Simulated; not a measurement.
`O[SiH2]C[SiH2]O` + H–F → `O[SiH2]C[SiH2]F` + H₂O  (ligand exchange at the Si–O bond)

Isolated molecules relaxed with PBE0-D4/def2-TZVP; ΔE leaves out vibrations. CBS: MP2 limit from def2 TZ/QZ plus the TZ coupled-cluster correction, frozen cores. This one scheme is used for every species. DFT in def2-TZVPP. B3LYP here is the variant with VWN-RPA as its local correlation; programs differ in this. Each species was taken in one conformer, which may not be the lowest.

```csv
level,ΔE (kJ/mol),difference from CCSD(T)/CBS
PBE-D4,-28.0,3.1
r2SCAN-D4,-31.2,-0.1
PBE0-D4,-27.7,3.4
B3LYP-D4,-30.6,0.5
ωB97X-V,-31.8,-0.7
ωB97M-V,-30.6,0.5
B2PLYP,-34.0,-2.9
PBE,-32.4,-1.3
r2SCAN,-32.3,-1.2
PBE0,-31.4,-0.3
B3LYP,-37.6,-6.5
HF/def2-TZVPP,-43.0,-11.9
MP2/def2-TZVPP,-27.4,3.7
SCS-MP2/def2-TZVPP,-31.6,-0.5
CCSD/def2-TZVPP,-31.4,-0.3
CCSD(T)/def2-TZVPP,-29.1,2.0
HF/def2-QZVPP,-45.0,-13.9
MP2/def2-QZVPP,-29.2,1.9
SCS-MP2/def2-QZVPP,-33.3,-2.2
HF/CBS(def2),-45.3,-14.2
MP2/CBS(def2),-29.4,1.7
CCSD/CBS(def2),-33.4,-2.3
CCSD(T)/CBS,-31.1,0
```

Largest T1 diagnostic among the species: 0.011.

The D4 term adds +7.0 kJ/mol with B3LYP and +3.7 kJ/mol with PBE0; it sums over pairs of atoms, weighted by their polarisabilities, and B3LYP, whose exchange is more repulsive, gets the larger term. In def2-TZVPP, CCSD(T) changes the Hartree–Fock value by +13.9 kJ/mol (the triples alone add +2.3 kJ/mol) and MP2 changes it by +15.6 kJ/mol.

CCSD(T)/CBS has its own doubt, a few kJ/mol and more with outer-core shells, so smaller differences from it don't rank the levels.

Wall-clock times of runs on species here (2 to 13 atoms): B97M-V/def2-TZVPP single point (2 runs), 0.45 to 0.55 s each on 2 threads; PBE0-D4/def2-TZVP relaxation (4 runs), 0.76 to 56 s each on 2 to 4 threads, plus one NVIDIA H100 GPU for one of the runs. They ran on AMD EPYC 7R13 or Arm Neoverse V1 (where recorded). Some hosts and some GPUs were shared, so the times are rough. The program was a development build.
